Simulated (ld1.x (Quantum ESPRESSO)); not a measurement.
BLYP PAW dataset for curium (Cm), fully relativistic all-electron reference.

Input for ld1.x (Quantum ESPRESSO) 7.5:

```
&input
   title='Cm', zed=96., rel=2, dft='BLYP', iswitch=3,
   config='[Rn] 5f7 6d1 7s2 7p0', rel_dist='average',
   nld=7, rlderiv=4.00, eminld=-6.0, emaxld=5.0, deld=0.02
 /
 &inputp
   pseudotype=3, lpaw=.true., tm=.true., lloc=-1, rcloc=2.50,
   nlcc=.false.,
   which_augfun='BESSEL', rmatch_augfun=1.30,
   file_pseudopw='Cm.UPF', file_wfcaegen='ae.wfc', file_wfcncgen='nc.wfc', file_beta='beta', file_chi='chi', file_wfcusgen='us.wfc'
 /
8
6S  1  0   2.00   0.00  1.70  2.00  0.0
7S  2  0   2.00   0.00  1.70  2.00  0.0
6P  2  1   6.00   0.00  2.35  2.95  0.0
7P  3  1   0.00   0.00  2.35  2.95  0.0
6D  3  2   1.00   0.00  2.75  3.70  0.0
6D  3  2   0.00   3.90  2.75  3.70  0.0
5F  4  3   7.00   0.00  1.20  1.45  0.0
5F  4  3   0.00  -0.05  1.20  1.45  0.0
 &test
   configts(1)='5f7 6s2 6p6 6d1 7s2 7p0'
 /
```

Command:

```bash
ld1.x < Cm.in > Cm.out
```

Output (shortened: banner, matrices, multipoles, cross overlaps and the repeated all-electron block are left out):

```
Program LD1 v.7.5
 classical turning point too close to mesh           7           0          -1
 classical turning point too close to mesh           7           1           1
 classical turning point too close to mesh           7           1          -2
 classical turning point too close to mesh           5           3           3
 classical turning point too close to mesh           5           3          -4
 classical turning point too close to mesh           6           2           2
 classical turning point too close to mesh           6           2          -3
 classical turning point too close to mesh           7           1           1
 classical turning point too close to mesh           7           1          -2
 state nlj           6           2   1.5000000000000000       not converged
 state nlj           6           2   2.5000000000000000       not converged
 state nlj           7           1  0.50000000000000000       not converged
 state nlj           7           1   1.5000000000000000       not converged
 state nlj           5           3   2.5000000000000000       not converged
 state nlj           5           3   3.5000000000000000       not converged
 state nlj           6           2   1.5000000000000000       not converged
 state nlj           6           2   2.5000000000000000       not converged
 state nlj           7           1  0.50000000000000000       not converged
 state nlj           7           1   1.5000000000000000       not converged
     --------------------------- All-electron run ----------------------------

     Cm
     dirac relativistic calculation

     atomic number is 96.00
     dft =BLYP   lsd =0 sic =0 latt =0  beta=0.20 tr2=1.0E-14
     Exchange-correlation= BLYP
                           (   1   3   1   3   0   0   0)
     mesh =1295 r(mesh) = 100.54967 a.u. xmin = -7.00 dx = 0.01250
     1 Ry =  13.60569312 eV, c = 137.03599908

     n l j   nl                  e(Ry)          e(Ha)          e(eV)
     Spin orbit split results
     1 0 0.5 1S 1( 2.00)     -9455.8138     -4727.9069   -128652.9003
     2 0 0.5 2S 1( 2.00)     -1795.1513      -897.5756    -24424.2773
     2 1 0.5 2P 1( 2.00)     -1732.6529      -866.3264    -23573.9430
     2 1 1.5 2P 1( 4.00)     -1383.8478      -691.9239    -18828.2087
     3 0 0.5 3S 1( 2.00)      -459.4509      -229.7255     -6251.1480
     3 1 0.5 3P 1( 2.00)      -431.1753      -215.5877     -5866.4394
     3 1 1.5 3P 1( 4.00)      -349.8956      -174.9478     -4760.5715
     4 0 0.5 4S 1( 2.00)      -120.1233       -60.0616     -1634.3602
     4 1 0.5 4P 1( 2.00)      -107.2521       -53.6261     -1459.2395
     4 1 1.5 4P 1( 4.00)       -85.6047       -42.8024     -1164.7117
     3 2 1.5 3D 1( 4.00)      -306.1522      -153.0761     -4165.4133
     3 2 2.5 3D 1( 6.00)      -290.0927      -145.0464     -3946.9127
     5 0 0.5 5S 1( 2.00)       -27.3577       -13.6789      -372.2206
     5 1 0.5 5P 1( 2.00)       -22.2051       -11.1026      -302.1158
     5 1 1.5 5P 1( 4.00)       -16.8060        -8.4030      -228.6572
     4 2 1.5 4D 1( 4.00)       -65.4352       -32.7176      -890.2907
     4 2 2.5 4D 1( 6.00)       -61.5190       -30.7595      -837.0085
     6 0 0.5 6S 1( 2.00)        -4.0802        -2.0401       -55.5143
     5 2 1.5 5D 1( 4.00)        -9.3106        -4.6553      -126.6776
     5 2 2.5 5D 1( 6.00)        -8.5053        -4.2526      -115.7199
     4 3 2.5 4F 1( 6.00)       -34.9591       -17.4795      -475.6426
     4 3 3.5 4F 1( 8.00)       -33.9017       -16.9509      -461.2568
     6 1 0.5 6P 1( 2.00)        -2.5585        -1.2793       -34.8103
     6 1 1.5 6P 1( 4.00)        -1.6855        -0.8427       -22.9324
     5 3 2.5 5F 1( 3.00)        -0.5263        -0.2632        -7.1612
     5 3 3.5 5F 1( 4.00)        -0.4239        -0.2120        -5.7680
     6 2 1.5 6D 1( 0.40)        -0.1646        -0.0823        -2.2389
     6 2 2.5 6D 1( 0.60)        -0.1230        -0.0615        -1.6735
     7 0 0.5 7S 1( 2.00)        -0.3246        -0.1623        -4.4167
     7 1 0.5 7P 1( 0.00)        -0.1112        -0.0556        -1.5132
     7 1 1.5 7P 1( 0.00)        -0.0653        -0.0326        -0.8879
     Averaged results
     1 0     1S 1( 2.00)     -9455.8138     -4727.9069   -128652.9003
     2 0     2S 1( 2.00)     -1795.1513      -897.5756    -24424.2773
     2 1     2P 1( 6.00)     -1500.1162      -750.0581    -20410.1201
     3 0     3S 1( 2.00)      -459.4509      -229.7255     -6251.1480
     3 1     3P 1( 6.00)      -376.9888      -188.4944     -5129.1942
     4 0     4S 1( 2.00)      -120.1233       -60.0616     -1634.3602
     4 1     4P 1( 6.00)       -92.8205       -46.4103     -1262.8876
     3 2     3D 1(10.00)      -296.5165      -148.2583     -4034.3130
     5 0     5S 1( 2.00)       -27.3577       -13.6789      -372.2206
     5 1     5P 1( 6.00)       -18.6057        -9.3028      -253.1434
     4 2     4D 1(10.00)       -63.0855       -31.5427      -858.3214
     6 0     6S 1( 2.00)        -4.0802        -2.0401       -55.5143
     5 2     5D 1(10.00)        -8.8274        -4.4137      -120.1030
     4 3     4F 1(14.00)       -34.3549       -17.1774      -467.4221
     6 1     6P 1( 6.00)        -1.9765        -0.9883       -26.8917
     5 3     5F 1( 7.00)        -0.4678        -0.2339        -6.3651
     6 2     6D 1( 1.00)        -0.1396        -0.0698        -1.8996
     7 0     7S 1( 2.00)        -0.3246        -0.1623        -4.4167
     7 1     7P 1( 0.00)        -0.0806        -0.0403        -1.0963

     final scf error:  7.3E-15 reached in  34 iterations

     Etot =  -62735.573312 Ry,  -31367.786656 Ha, -853560.958381 eV

     Ekin =   79016.309771 Ry,   39508.154886 Ha, 1075071.662457 eV
     Encl = -163929.702449 Ry,  -81964.851224 Ha,-2230377.225259 eV
     Eh   =   23217.706240 Ry,   11608.853120 Ha,  315892.986120 eV
     Exc  =   -1039.886875 Ry,    -519.943437 Ha,  -14148.381698 eV

     normalization and overlap integrals

     s(1S/1S) =  1.000000  <r> =   0.0128  <r2> =    0.0002  r(max) =   0.0075
     s(2S/2S) =  1.000000  <r> =   0.0528  <r2> =    0.0034  r(max) =   0.0450
     s(2P/2P) =  1.000000  <r> =   0.0425  <r2> =    0.0023  r(max) =   0.0325
     s(2P/2P) =  1.000000  <r> =   0.0533  <r2> =    0.0035  r(max) =   0.0417
     s(3S/3S) =  1.000000  <r> =   0.1378  <r2> =    0.0219  r(max) =   0.1285
     s(3P/3P) =  1.000000  <r> =   0.1292  <r2> =    0.0196  r(max) =   0.1192
     s(3P/3P) =  1.000000  <r> =   0.1486  <r2> =    0.0257  r(max) =   0.1368
     s(4S/4S) =  1.000000  <r> =   0.2984  <r2> =    0.1007  r(max) =   0.2860
     s(4P/4P) =  1.000000  <r> =   0.2961  <r2> =    0.1000  r(max) =   0.2824
     s(4P/4P) =  1.000000  <r> =   0.3337  <r2> =    0.1265  r(max) =   0.3161
     s(3D/3D) =  1.000000  <r> =   0.1278  <r2> =    0.0192  r(max) =   0.1052
     s(3D/3D) =  1.000000  <r> =   0.1334  <r2> =    0.0208  r(max) =   0.1106
     s(5S/5S) =  1.000000  <r> =   0.6134  <r2> =    0.4207  r(max) =   0.5831
     s(5P/5P) =  1.000000  <r> =   0.6349  <r2> =    0.4528  r(max) =   0.5979
     s(5P/5P) =  1.000000  <r> =   0.7147  <r2> =    0.5734  r(max) =   0.6691
     s(4D/4D) =  1.000000  <r> =   0.3287  <r2> =    0.1245  r(max) =   0.3044
     s(4D/4D) =  1.000000  <r> =   0.3397  <r2> =    0.1327  r(max) =   0.3121
     s(6S/6S) =  1.000000  <r> =   1.3464  <r2> =    2.0265  r(max) =   1.2345
     s(5D/5D) =  1.000000  <r> =   0.7894  <r2> =    0.7077  r(max) =   0.7212
     s(5D/5D) =  1.000000  <r> =   0.8171  <r2> =    0.7582  r(max) =   0.7395
     s(4F/4F) =  1.000000  <r> =   0.3250  <r2> =    0.1232  r(max) =   0.2653
     s(4F/4F) =  1.000000  <r> =   0.3304  <r2> =    0.1272  r(max) =   0.2686
     s(6P/6P) =  1.000000  <r> =   1.5022  <r2> =    2.5406  r(max) =   1.3474
     s(6P/6P) =  1.000000  <r> =   1.7608  <r2> =    3.5013  r(max) =   1.5460
     s(5F/5F) =  1.000000  <r> =   1.2165  <r2> =    1.8294  r(max) =   0.9145
     s(5F/5F) =  1.000000  <r> =   1.2587  <r2> =    1.9752  r(max) =   0.9260
     s(6D/6D) =  1.000000  <r> =   3.0575  <r2> =   11.4302  r(max) =   2.1938
     s(6D/6D) =  1.000000  <r> =   3.3541  <r2> =   13.9024  r(max) =   2.3353
     s(7S/7S) =  1.000000  <r> =   3.8295  <r2> =   16.6644  r(max) =   3.2322
     s(7P/7P) =  1.000000  <r> =   5.2667  <r2> =   32.2320  r(max) =   4.2024
     s(7P/7P) =  1.000000  <r> =   6.5018  <r2> =   49.3808  r(max) =   5.1328

     ------------------------ End of All-electron run ------------------------

     --------------------- Generating PAW atomic setup --------------------

      Generating local potential from pseudized AE potential:
      Matching radius rcloc =   2.5000

      Local pseudo, rcloc= 2.486 Estimated cut-off energy=     4.06 Ry

      Computing core charge for PAW:

       r > 0.95 : true rho core
       r < 0.95 : rho core = a sin(br)/r    a=  36.65  b=   2.77

      Integrated core pseudo-charge :  16.91

     Fully relativistic calculation: |psi|^2

     Wfc 6S LC norm =  0.99964713 SC norm =  0.00035287 missing  0.00000000
     Speed at rcutus      0.613 a.u.,  v/c =  0.004474,  (v/c)^2 = -0.00002001

     Wfc 7S LC norm =  0.99996010 SC norm =  0.00003880 missing  0.00000110
     Speed at rcutus      0.399 a.u.,  v/c =  0.002909,  (v/c)^2 =  0.00000846

     Wfc 6P LC norm =  0.99971825 SC norm =  0.00028175 missing  0.00000000
     Speed at rcutus      0.227 a.u.,  v/c =  0.001654,  (v/c)^2 = -0.00000274

     Wfc 6P LC norm =  0.99979558 SC norm =  0.00020439 missing  0.00000003
     Speed at rcutus      0.262 a.u.,  v/c =  0.001912,  (v/c)^2 = -0.00000366

     Wfc 7P LC norm =  0.99998047 SC norm =  0.00001944 missing  0.00000009
     Speed at rcutus      0.342 a.u.,  v/c =  0.002497,  (v/c)^2 =  0.00000623

     Wfc 7P LC norm =  0.99998741 SC norm =  0.00001091 missing  0.00000168
     Speed at rcutus      0.207 a.u.,  v/c =  0.001513,  (v/c)^2 =  0.00000229

     Wfc 6D LC norm =  0.99993186 SC norm =  0.00006813 missing  0.00000001
     Speed at rcutus      0.273 a.u.,  v/c =  0.001992,  (v/c)^2 =  0.00000397

     Wfc 6D LC norm =  0.99994332 SC norm =  0.00005495 missing  0.00000172
     Speed at rcutus      0.299 a.u.,  v/c =  0.002182,  (v/c)^2 =  0.00000476

     Wfc 5F LC norm =  0.99958019 SC norm =  0.00041981 missing  0.00000000
     Speed at rcutus      1.706 a.u.,  v/c =  0.012451,  (v/c)^2 =  0.00015502

     Wfc 5F LC norm =  0.99960167 SC norm =  0.00039829 missing  0.00000004
     Speed at rcutus      1.744 a.u.,  v/c =  0.012726,  (v/c)^2 =  0.00016196
      Wfc-us  6S rcutus= 1.985  Estimated cut-off energy=    13.85 Ry
      Wfc-us  7S rcutus= 1.985  Estimated cut-off energy=    27.01 Ry
      Wfc-us  6P rcutus= 2.961  Estimated cut-off energy=    10.24 Ry
      Wfc-us  6P rcutus= 2.961  Estimated cut-off energy=     9.90 Ry
      Wfc-us  7P rcutus= 2.961  Estimated cut-off energy=    19.08 Ry
      Wfc-us  7P rcutus= 2.961  Estimated cut-off energy=    18.41 Ry
      Wfc-us  6D rcutus= 3.709  Estimated cut-off energy=     8.44 Ry
      Wfc-us  6D rcutus= 3.709  Estimated cut-off energy=     8.37 Ry
      Wfc-us  6D rcutus= 3.709  Estimated cut-off energy=    12.89 Ry
      Wfc-us  6D rcutus= 3.709  Estimated cut-off energy=    12.50 Ry
      Wfc-us  5F rcutus= 1.434  Estimated cut-off energy=    76.80 Ry
      Wfc-us  5F rcutus= 1.434  Estimated cut-off energy=    76.62 Ry
      Wfc-us  5F rcutus= 1.434  Estimated cut-off energy=    79.22 Ry
      Wfc-us  5F rcutus= 1.434  Estimated cut-off energy=    78.35 Ry

     Required augmentation: BESSEL   radius:    1.300000
     Suggested rho cutoff for augmentation:  89.53 Ry

     Estimated PAW energy =-1201.366985 Ryd

     ------------------- End of pseudopotential generation -------------------

 classical turning point too close to mesh           7           0          -1
 classical turning point too close to mesh           7           1           1
 classical turning point too close to mesh           7           1          -2
 classical turning point too close to mesh           5           3           3
 classical turning point too close to mesh           5           3          -4
 classical turning point too close to mesh           6           2           2
 classical turning point too close to mesh           6           2          -3
 classical turning point too close to mesh           7           1           1
 classical turning point too close to mesh           7           1          -2
 state nlj           6           2   1.5000000000000000       not converged
 state nlj           6           2   2.5000000000000000       not converged
 state nlj           7           1  0.50000000000000000       not converged
 state nlj           7           1   1.5000000000000000       not converged
 state nlj           5           3   2.5000000000000000       not converged
 state nlj           5           3   3.5000000000000000       not converged
 state nlj           6           2   1.5000000000000000       not converged
 state nlj           6           2   2.5000000000000000       not converged
 state nlj           7           1  0.50000000000000000       not converged
 state nlj           7           1   1.5000000000000000       not converged
     Computing logarithmic derivative in   4.02257
     Message from routine run_pseudo:
     Warning: convergence not achieved
     Computing logarithmic derivative in   4.02257
     Computing the partial wave expansion
     R is outside the sphere for l=    0 j= 0.50
     R is outside the sphere for l=    0 j= 0.50
     R is outside the sphere for l=    1 j= 0.50
     R is outside the sphere for l=    1 j= 0.50
     R is outside the sphere for l=    1 j= 1.50
     R is outside the sphere for l=    1 j= 1.50
     R is outside the sphere for l=    2 j= 1.50
     R is outside the sphere for l=    2 j= 1.50
     R is outside the sphere for l=    2 j= 2.50
     R is outside the sphere for l=    2 j= 2.50
     R is outside the sphere for l=    3 j= 2.50
     R is outside the sphere for l=    3 j= 2.50
     R is outside the sphere for l=    3 j= 3.50
     R is outside the sphere for l=    3 j= 3.50

     ---------------------- Testing the pseudopotential ----------------------

     Cm
     dirac relativistic calculation

     atomic number is 96.00   valence charge is 18.00
     dft = SLA  LYP  B88  BLYP   lsd =0 sic =0 latt =0  beta=0.20 tr2=1.0E-14
     mesh =1295 r(mesh) = 100.54967 xmin = -7.00 dx = 0.01250

     n l  j  nl             e AE (Ry)       e PS (Ry)    De AE-PS (Ry)
     4 3 2.5 5F   1( 3.00)       -0.52634       -0.52634       -0.00000
     4 3 3.5 5F   1( 4.00)       -0.42394       -0.42394       -0.00000
     1 0 0.5 6S   1( 2.00)       -4.08022       -4.08022       -0.00000
     2 1 0.5 6P   1( 2.00)       -2.55851       -2.55851       -0.00000
     2 1 1.5 6P   1( 4.00)       -1.68550       -1.68550       -0.00000
     3 2 1.5 6D   1( 0.40)       -0.16455       -0.16455       -0.00000
     3 2 2.5 6D   1( 0.60)       -0.12300       -0.12300       -0.00000
     2 0 0.5 7S   1( 2.00)       -0.32462       -0.32462        0.00000
     3 1 0.5 7P   1( 0.00)       -0.11122       -0.11122        0.00000
     3 1 1.5 7P   1( 0.00)       -0.06526       -0.06526        0.00000

     eps = 4.4E-10  iter =201

     Etot =  -62735.573312 Ry,  -31367.786656 Ha, -853560.958381 eV
     Etotps = -1201.366984 Ry,    -600.683492 Ha,  -16345.430516 eV

     Ekin =     404.976466 Ry,     202.488233 Ha,    5509.985518 eV
     Encl =    -739.941511 Ry,    -369.970756 Ha,  -10067.417130 eV
     Ehrt =     173.484934 Ry,      86.742467 Ha,    2360.382774 eV
     Ecxc =   -1039.886873 Ry,    -519.943437 Ha,  -14148.381677 eV

     ---------------------- End of pseudopotential test ----------------------
```

Generation and configuration tests took about 26 s on one core of a shared server CPU.

Transferability test of the new file with ld1.x, input:

```
&input
   title='Cm', zed=96., rel=2, dft='BLYP', iswitch=2,
   config='[Rn] 5f7 6d1 7s2 7p0', rel_dist='average'
 /
 &test
   file_pseudo='Cm.UPF', nconf=8,
   configts(1)='5f7 6s2 6p6 6d1 7s2 7p0',
   configts(2)='5f7 6s2 6p6 6d1 7s1 7p0',
   configts(3)='5f7 6s2 6p6 6d1 7s0 7p0',
   configts(4)='5f7 6s2 6p6 6d0 7s0 7p0',
   configts(5)='5f6 6s2 6p6 6d2 7s2 7p0',
   configts(6)='5f7 6s2 6p6 6d1.5 7s1.5 7p0',
   configts(7)='5f7 6s2 6p6 6d0 7s2 7p0',
   configts(8)='5f6 6s2 6p6 6d2 7s1 7p0'
 /
```

```bash
ld1.x < Cm.test.in > Cm.test.out
```

Pseudopotential blocks of its output, shortened (energy terms left out; the distinct warnings before each block abridged to one line each):

```
     Warning: convergence not achieved
     ---------------------- Testing the pseudopotential ----------------------

     n l  j  nl             e AE (Ry)       e PS (Ry)    De AE-PS (Ry)
     4 3 2.5 5F   1( 3.00)       -0.52634       -0.52634       -0.00000
     4 3 3.5 5F   1( 4.00)       -0.42394       -0.42394       -0.00000
     1 0 0.5 6S   1( 2.00)       -4.08022       -4.08022       -0.00000
     2 1 0.5 6P   1( 2.00)       -2.55851       -2.55851       -0.00000
     2 1 1.5 6P   1( 4.00)       -1.68550       -1.68550       -0.00000
     3 2 1.5 6D   1( 0.40)       -0.16455       -0.16455       -0.00000
     3 2 2.5 6D   1( 0.60)       -0.12300       -0.12300       -0.00000
     2 0 0.5 7S   1( 2.00)       -0.32462       -0.32462        0.00000
     3 1 0.5 7P   1( 0.00)       -0.11122       -0.11122        0.00000
     3 1 1.5 7P   1( 0.00)       -0.06526       -0.06526        0.00000

     eps = 1.6E-10  iter =201

     Etot =  -62735.573312 Ry,  -31367.786656 Ha, -853560.958380 eV
     Etotps = -1201.366984 Ry,    -600.683492 Ha,  -16345.430516 eV

     ---------------------- End of pseudopotential test ----------------------

          Warning: convergence not achieved
     ---------------------- Testing the pseudopotential ----------------------

     n l  j  nl             e AE (Ry)       e PS (Ry)    De AE-PS (Ry)
     4 3 2.5 5F   1( 3.00)       -0.99932       -1.00024        0.00092
     4 3 3.5 5F   1( 4.00)       -0.89662       -0.89753        0.00090
     1 0 0.5 6S   1( 2.00)       -4.55453       -4.55493        0.00040
     2 1 0.5 6P   1( 2.00)       -3.03260       -3.03413        0.00153
     2 1 1.5 6P   1( 4.00)       -2.15786       -2.15858        0.00072
     3 2 1.5 6D   1( 0.40)       -0.60169       -0.60208        0.00039
     3 2 2.5 6D   1( 0.60)       -0.55140       -0.55167        0.00027
     2 0 0.5 7S   1( 1.00)       -0.72738       -0.72735       -0.00003
     3 1 0.5 7P   1( 0.00)       -0.46532       -0.46517       -0.00016
     3 1 1.5 7P   1( 0.00)       -0.38413       -0.38369       -0.00044

     eps = 9.9E-11  iter =201

     Etot =  -62735.052198 Ry,  -31367.526099 Ha, -853553.868254 eV
     Etotps = -1200.845904 Ry,    -600.422952 Ha,  -16338.340858 eV
     dEtot_ae =       0.521115 Ry
     dEtot_ps =       0.521080 Ry,   Delta E=       0.000034 Ry

     ---------------------- End of pseudopotential test ----------------------

          Warning: convergence not achieved
     ---------------------- Testing the pseudopotential ----------------------

     n l  j  nl             e AE (Ry)       e PS (Ry)    De AE-PS (Ry)
     4 3 2.5 5F   1( 3.00)       -1.54735       -1.54801        0.00066
     4 3 3.5 5F   1( 4.00)       -1.44412       -1.44480        0.00067
     1 0 0.5 6S   1( 2.00)       -5.10469       -5.10471        0.00002
     2 1 0.5 6P   1( 2.00)       -3.58132       -3.58285        0.00153
     2 1 1.5 6P   1( 4.00)       -2.70193       -2.70265        0.00071
     3 2 1.5 6D   1( 0.40)       -1.10243       -1.10174       -0.00068
     3 2 2.5 6D   1( 0.60)       -1.04382       -1.04334       -0.00048
     2 0 0.5 7S   1( 0.00)       -1.17799       -1.17883        0.00083
     3 1 0.5 7P   1( 0.00)       -0.87021       -0.87529        0.00508  !
     3 1 1.5 7P   1( 0.00)       -0.75467       -0.75440       -0.00027

     eps = 2.3E-11  iter =201

     Etot =  -62734.102806 Ry,  -31367.051403 Ha, -853540.951124 eV
     Etotps = -1199.896302 Ry,    -599.948151 Ha,  -16325.420859 eV
     dEtot_ae =       1.470506 Ry
     dEtot_ps =       1.470683 Ry,   Delta E=      -0.000176 Ry

     ---------------------- End of pseudopotential test ----------------------

          Warning: convergence not achieved
     Warning: n=1, l=0 expected 0 nodes, found 1
     Warning: n=2, l=1 expected 0 nodes, found 1
     Warning: n=3, l=2 expected 0 nodes, found 1
     ---------------------- Testing the pseudopotential ----------------------

     n l  j  nl             e AE (Ry)       e PS (Ry)    De AE-PS (Ry)
     4 3 2.5 5F   1( 3.00)       -2.28122       -2.30116        0.01993  !
     4 3 3.5 5F   1( 4.00)       -2.17666       -2.19584        0.01918  !
     1 0 0.5 6S   1( 2.00)       -5.84385       -5.86064        0.01679  !
     2 1 0.5 6P   1( 2.00)       -4.31292       -4.32828        0.01536  !
     2 1 1.5 6P   1( 4.00)       -3.41673       -3.43356        0.01683  !
     3 2 1.5 6D   1( 0.00)       -1.74108       -1.80733        0.06625  !
     3 2 2.5 6D   1( 0.00)       -1.67047       -1.73013        0.05965  !
     2 0 0.5 7S   1( 0.00)       -1.72838       -1.73215        0.00377
     3 1 0.5 7P   1( 0.00)       -1.36503       -1.44054        0.07550  !
     3 1 1.5 7P   1( 0.00)       -1.20617       -1.22635        0.02018  !

     eps = 1.9E-12  iter =201

     Etot =  -62732.725760 Ry,  -31366.362880 Ha, -853522.215453 eV
     Etotps = -1198.514482 Ry,    -599.257241 Ha,  -16306.620243 eV
     dEtot_ae =       2.847553 Ry
     dEtot_ps =       2.852502 Ry,   Delta E=      -0.004950 Ry

     ---------------------- End of pseudopotential test ----------------------
```

The test run then stopped with an error in new_paw_hamiltonian: “negative rho”.
